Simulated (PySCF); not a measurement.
Match the calculated data to a structure.

All candidates are C6H8NP.

- 1H NMR: chemical shifts (computed TMS as zero) by class: 2.64 (6 H), 1.81 (2 H) ppm [GIAO PBE0/pcSseg-1]
- Rotational structure: rotational constants A, B, C: 1.904, 1.470, 1.360 GHz [GFN2-xTB]
- Polarisability: 97.4 au [PBE0/def2-SVPD]
- UV, strongest line: among the 8 lowest singlet transitions: S4 at 6.11 eV (203 nm, f = 0.063) [TDDFT PBE0/def2-SVPD]
- 13C NMR: chemical shifts (computed TMS as zero) by class: 130.8 (2 C), 120.7 (1 C), 18.9 (1 C), 15.5 (2 C) ppm [GIAO PBE0/pcSseg-1]
- Dipole: 2.26 D [PBE0/def2-SVPD]
- NMR, other nuclei: isotropic shieldings of nuclei other than C and H, by class: -40 (1 N), 528 (1 P) ppm [GIAO PBE0/pcSseg-1]
- UV, first state: lowest singlet excitation: 5.39 eV (230 nm, f = 0.002) [TDDFT PBE0/def2-SVPD]

Gas-phase values; electronic properties from PySCF, density fitting. Levels stand in brackets. Isolated species at its GFN2-xTB geometry (one conformer only). NMR values are class means; diastereotopic atoms form classes of their own.

Task: Which candidate is it?
A. `Cc1nccpc1C`
B. `Cc1cncpc1C`
C. `CC1=C(C)P1CC#N`
D. `Cc1cc(C)pcn1`

Result: C. It is `CC1=C(C)P1CC#N`. Numbering: `[CH3:1][C:2]1=[C:3]([CH3:4])[P:5]1[CH2:6][C:7]#[N:8]`. 6 carbons fall into 4 classes; from least to most shielded: fully substituted alkene carbon [C2/C3] (130.8 ppm, 2 C, up to 3.4 ppm apart in this geometry), nitrile carbon [C7] (120.7 ppm), chain sp3 carbon bound to phosphorus [C6] (18.9 ppm), allylic carbon [C1/C4] (15.5 ppm, 2 C). Hydrogen classes from least to most shielded: 6 H on 2 allylic carbons, C1/C4 (2.64 ppm, a mean of values up to 0.6 ppm apart in this geometry), 2 H on an sp3 carbon bound to phosphorus, C6 (1.81 ppm). The other shieldings belong to: -40 ppm, nitrile nitrogen [N8]; 528 ppm, phosphine phosphorus [P5]. The optimised geometry has point group C1 and is an asymmetric top.

The others, at the same levels:
- `Cc1nccpc1C` fails: it has 6 carbon classes against 4; its computed 13C shifts are 169.4 (1 C), 164.3 (1 C), 154.9 (1 C), 154.8 (1 C), 28.8 (1 C), 26.7 (1 C) ppm, 1H shifts are 9.19 (1 H), 8.66 (1 H), 2.81 (3 H), 2.76 (3 H) ppm and rotational constant A is 2.488 GHz (against 1.904 GHz).
- `Cc1cncpc1C` fails: it has 6 carbon classes against 4; its computed 13C shifts are 190.1 (1 C), 188.7 (1 C), 154.2 (1 C), 137.0 (1 C), 27.4 (1 C), 21.2 (1 C) ppm, 1H shifts are 10.48 (1 H), 8.99 (1 H), 2.77 (3 H), 2.41 (3 H) ppm and rotational constant A is 2.486 GHz (against 1.904 GHz).
- `Cc1cc(C)pcn1` fails: it has 6 carbon classes against 4; its computed 13C shifts are 192.3 (1 C), 190.2 (1 C), 161.8 (1 C), 129.8 (1 C), 29.6 (1 C), 28.2 (1 C) ppm, 1H shifts are 10.50 (1 H), 7.68 (1 H), 2.91 (3 H), 2.86 (3 H) ppm and lowest singlet excitation is 3.87 eV (320 nm, f = 0.003) (against 5.39 eV).

Each candidate is one conformer, not necessarily the lowest. Dipoles, sizes and rotational constants follow the conformer. The torsions of the flexible species, by atom-mapped SMILES:
- `[CH3:1][C:2]1=[C:3]([CH3:4])[P:5]1[CH2:6][C:7]#[N:8]`: C3–P5–C6–C7 8°

Time and hardware: 8 timed runs behind this (inputs of 16 atoms) needed 40 s to 2 min of wall time each (median 79 s), on one thread of various Arm Neoverse processors (where recorded). Of these: TDDFT PBE0/def2-SVPD (2 runs), 40 to 44 s each; PBE0/pcSseg-1 NMR shielding (4 runs), 58 to 90 s each. The times give a sense of scale, and aren't a controlled comparison. Some hosts were shared with other jobs.
